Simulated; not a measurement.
Starting geometry of a relaxation: H6O2Si3, drawn as O=[Si](O)[SiH2][SiH3].

```xyz
11

Si    -1.8337     0.4163    -0.3880
O      2.0244     1.4645    -0.0249
O      2.9324    -1.2479     0.0014
Si     1.7225    -0.2459    -0.0162
Si    -0.3257    -0.9891     0.4692
H     -1.6635     0.4812    -1.8470
H     -3.1868    -0.0624    -0.0689
H     -1.6334     1.7539     0.1888
H      2.9690     1.8113    -0.1321
H     -0.4910    -1.0550     1.9286
H     -0.5142    -2.3269    -0.1110
```
Charge 0, spin multiplicity 1.

Level of theory: PBE0-D3(BJ)/def2-TZVP, restricted.

After 59 energy evaluations the energy has fallen by 62.3 kJ/mol and the intended bonds are there. The end point (C1): very flat minimum (lowest mode 11 cm⁻¹; its symmetry is not resolved).

Final geometry:
```xyz
11

Si    -1.8845     0.3771    -0.5473
O      2.1535     1.1596     0.6912
O      2.7009    -0.8991    -1.1232
Si     1.8167    -0.2275    -0.0895
Si    -0.3012    -0.9063     0.6044
H     -1.7049     0.1802    -2.0083
H     -3.2562    -0.0369    -0.1533
H     -1.6819     1.8098    -0.2116
H      2.9928     1.5799     0.4760
H     -0.4061    -0.6859     2.0710
H     -0.4289    -2.3511     0.2903
```

Another start of this set ends 278.9 kJ/mol lower at this level (O1[SiH2]O[SiH2][SiH2]1; C2v). Bonds are judged by distance (1.2 times the sum of covalent radii, 1.32 for bridging hydrogen, 1.5 where pieces are held stiffly; atoms across a flat four-ring of two O, N, S or halogen bridges, and doubly bridged s-block atoms, are not joined).
